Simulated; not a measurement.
Calculated with an electronic-structure code (gas phase, PBE0-D4/def2-TZVP geometries, no zero-point term in ΔE). CBS: MP2 limit from def2 TZ/QZ plus the TZ coupled-cluster correction, frozen cores. Functionals use def2-TZVPP. B3LYP here is the variant with VWN-RPA as its local correlation; programs differ in this. HSE06 is defined as in plane-wave codes. Elements past krypton have def2 core potentials. For Cd outer-core shells are correlated without core-valence functions, which leaves a few kJ/mol of doubt a bond. One conformer a species, not always the lowest.

Consider the formal exchange of groups at a Cd–O bond: `[CH3][Cd][O]C(C)(C)C` + `CCC(C)C` → `[CH3][Cd][CH3]` + `CCC(C)OC(C)(C)C`.

`[CH3][Cd][O]C(C)(C)C`:

```xyz
19

C    -3.580   -1.734    0.260
Cd   -1.927   -0.546   -0.202
O    -0.456    0.667   -0.745
C     0.841    0.587   -0.218
C     1.654    1.690   -0.891
C     1.463   -0.772   -0.530
C     0.822    0.812    1.292
H    -3.446   -2.190    1.241
H    -4.485   -1.126    0.273
H    -3.693   -2.523   -0.485
H     2.688    1.702   -0.537
H     1.655    1.540   -1.973
H     1.200    2.661   -0.684
H     1.443   -0.953   -1.607
H     2.499   -0.840   -0.185
H     0.898   -1.573   -0.037
H     0.341    1.765    1.520
H     1.828    0.818    1.720
H     0.256    0.014    1.789
```

`CCC(C)C`:

Cartesian coordinates in Å:
```
C 0.833 -0.913 1.667
C 0.818 0.196 0.629
C -0.481 0.308 -0.167
C -0.451 1.538 -1.061
C -0.762 -0.942 -0.989
H 0.758 -1.903 1.210
H 1.757 -0.894 2.250
H -0.002 -0.808 2.367
H 1.649 0.056 -0.074
H 1.002 1.155 1.127
H -1.301 0.431 0.554
H -1.389 1.655 -1.610
H 0.356 1.461 -1.797
H -0.284 2.449 -0.481
H -0.863 -1.832 -0.365
H 0.048 -1.123 -1.703
H -1.688 -0.834 -1.560
```

`[CH3][Cd][CH3]`:

```xyz
9

C    -0.756   -1.820    0.763
Cd    0.000    0.000    0.000
C     0.756    1.820   -0.763
H    -1.737   -1.669    1.218
H    -0.085   -2.227    1.523
H    -0.858   -2.559   -0.034
H     0.068    2.642   -0.551
H     1.721    2.056   -0.311
H     0.890    1.757   -1.845
```

`CCC(C)OC(C)(C)C`:

Z-matrix (Å, degrees):
```
C
C 1 1.516
H 1 1.091 2 110.7
H 1 1.094 2 111.4 3 120.1
H 1 1.092 2 111.1 3 -119.9
C 2 1.521 1 114.2 3 -60.6
H 2 1.096 1 109.9 3 60.5
H 2 1.095 1 110.1 3 177.6
O 6 1.417 2 107.9 1 62.5
C 6 1.519 2 110.7 1 -176.4
H 6 1.099 2 108.4 1 -56.6
C 9 1.427 6 119.4 2 -136.6
H 10 1.090 6 111.7 2 178.8
H 10 1.093 6 109.7 2 -61.4
H 10 1.093 6 110.7 2 58.1
C 12 1.525 9 111.0 6 67.1
C 12 1.519 9 103.7 6 -175.0
C 12 1.524 9 112.0 6 -56.6
H 16 1.092 12 110.2 9 176.1
H 16 1.091 12 110.4 9 56.4
H 16 1.092 12 111.9 9 -64.4
H 17 1.092 12 110.8 9 -178.8
H 17 1.092 12 110.1 9 -58.6
H 17 1.092 12 110.2 9 60.7
H 18 1.092 12 109.9 9 -175.6
H 18 1.092 12 110.6 9 -56.1
H 18 1.092 12 111.8 9 65.1
```

```tsv
level	ΔE (kJ/mol)	difference from CCSD(T)/CBS
PBE-D4	66.6	-2.9
B97M-V	72.1	2.6
B3LYP-D4	67.4	-2.1
r2SCANh-D4	67.9	-1.6
HSE06-D4	64.3	-5.2
ωB97M-V	61.1	-8.4
PBE-QIDH	67.9	-1.6
r2SCAN	71.7	2.2
BHLYP	69.6	0.1
CAM-B3LYP	68.2	-1.3
HF/def2-SVP	75.2	5.7
HF/def2-TZVPP	75.2	5.7
SCS-MP2/def2-TZVPP	69.5	0.0
HF/def2-QZVPP	77.5	8.0
MP2/def2-QZVPP	69.7	0.2
HF/CBS(def2)	77.8	8.3
CCSD(T)/CBS	69.5	0
```

Largest T1 diagnostic among the species: 0.014.

From BLYP to BHLYP (50 % exact exchange), in def2-TZVPP and without D4, ΔE moves by −5.8 kJ/mol. At CCSD(T), def2-SVP lies +6.0 kJ/mol from the extrapolated value and def2-TZVPP −4.2 kJ/mol. The D4 term adds −4.2 kJ/mol with B3LYP and −3.5 kJ/mol with PBE0; it sums over pairs of atoms, weighted by their polarisabilities, and B3LYP, whose exchange is more repulsive, gets the larger term.

CCSD(T)/CBS has its own doubt, a few kJ/mol and more with outer-core shells, so smaller differences from it don't rank the levels.

Wall-clock times of runs on species here (9 to 27 atoms): CCSD(T)/def2-SVP single point (4 runs), 3.2 to 23 s each on 2 to 4 threads, plus one NVIDIA H100 GPU for 3 of the runs; r2SCANh-D4/def2-TZVPP single point (4 runs), 2.1 to 19 s each on 2 to 4 threads, plus one NVIDIA H100 GPU for 3 of the runs; B97M-V/def2-TZVPP single point (4 runs), 4.4 to 17 s each on 2 to 4 threads, plus one NVIDIA H100 GPU for 3 of the runs; wB97M-V/def2-TZVPP single point (4 runs), 4.2 to 24 s each on 2 to 4 threads, plus one NVIDIA H100 GPU for 3 of the runs; PBE0-D4/def2-TZVP relaxation (4 runs), 8.5 to 72 s each on 2 to 4 threads, plus one NVIDIA H100 GPU for 3 of the runs; CCSD(T)/def2-TZVPP single point (4 runs), 34 to 71 s each on 2 to 4 threads, plus one NVIDIA H100 GPU for 3 of the runs. The processor was AMD EPYC 7R13 (where recorded). Some hosts and some GPUs were shared, so the times are rough. The program was a development build.
